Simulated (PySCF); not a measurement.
From one molecule to another.

First species: C7H14SSi.
SMILES: `[SiH3]S[C@@H]1C[C@H]2CCC[C@H]21`

Second species: C7H14SSi.
SMILES: `[SiH3]S[C@@H]1CC[C@H]2C[C@@H]1C2`

Levels: wB97X-D/def2-SVPD for HOMO energy, LUMO energy, HOMO–LUMO gap and static isotropic polarisability; TDDFT wB97X-D/def2-SVPD for lowest singlet excitation; TDA wB97X-D/def2-SVPD for lowest triplet excitation (Tamm–Dancoff); ΔSCF wB97X-D/def2-SVPD for vertical ionisation energy. Geometries: PBE0-D3(BJ)/def2-SVP. Each species is one conformer at its optimised geometry, gas phase, non-relativistic unless stated. Electronic properties by PySCF.

(1) Which has the higher S1 energy?

(2) Which has the higher LUMO energy?

(3) Which of the two has the higher vertical ionisation energy, and by how much?

(4) Which has the higher HOMO energy?

(5) Which has the higher T1 energy?

(6) Which has the higher HOMO–LUMO gap?

Answers

(1) The second: 5.72 eV against 5.64 eV, a difference of 0.08 eV.

(2) The second: 1.85 eV against 1.80 eV, a difference of 0.05 eV.

(3) The second: 8.80 eV against 8.73 eV, a difference of 0.07 eV.

(4) The first: -8.59 eV against -8.65 eV, a difference of 0.06 eV.

(5) The second: 5.36 eV against 5.30 eV, a difference of 0.06 eV.

(6) The second: 10.50 eV against 10.39 eV, a difference of 0.11 eV.

On the first: No computed singlet falls in the visible range (750 to 380 nm, 1.65 to 3.26 eV); S1 lies 2.38 eV above its blue end. In wavenumbers S1 is 45500 cm⁻¹ (1 eV = 8065.54 cm⁻¹).

On the second: No computed singlet falls in the visible range (750 to 380 nm, 1.65 to 3.26 eV); S1 lies 2.46 eV above its blue end. The polarisability is 18.52 Å³ as a volume (1 au = 0.148185 Å³), or 1.45 au for each of the 86 electrons.

Time and hardware: of two timed runs behind this (TDDFT wB97X-D/def2-SVPD; inputs of 23 atoms), the shorter took 3.1 min of wall time and the longer 3.3 min, on one thread of Arm Neoverse V2. The hosts were shared with other jobs.
